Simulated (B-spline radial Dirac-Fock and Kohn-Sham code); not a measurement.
# X-ray form factors of thorium in several charge states

Method: Dirac-Fock densities. Computed with a B-spline atomic structure program.

Configurations: Th¹³⁺ [Xe] 4f14 5d9; Th¹⁵⁺ [Xe] 4f14 5d7; Th¹⁶⁺ [Xe] 4f14 5d6; Th²⁰⁺ [Xe] 4f14 5d2; Th²¹⁺ [Xe] 4f14 5d1. The first column is f₀ of Th¹³⁺, the others are differences from it.

```csv
s (Å⁻¹),Th¹³⁺,Δ Th¹⁵⁺,Δ Th¹⁶⁺,Δ Th²⁰⁺,Δ Th²¹⁺
0,77.000,-2.000,-3.000,-7.000,-8.000
0.1,75.671,-1.841,-2.767,-6.501,-7.441
0.2,71.971,-1.425,-2.155,-5.172,-5.947
0.3,66.645,-0.896,-1.371,-3.432,-3.983
0.4,60.605,-0.408,-0.641,-1.754,-2.074
0.5,54.636,-0.062,-0.115,-0.476,-0.604
0.7,44.586,+0.166,+0.248,+0.557,+0.625
0.9,37.320,+0.073,+0.117,+0.335,+0.400
1.1,31.810,-0.027,-0.037,-0.054,-0.050
1.4,25.266,-0.048,-0.074,-0.198,-0.232
```
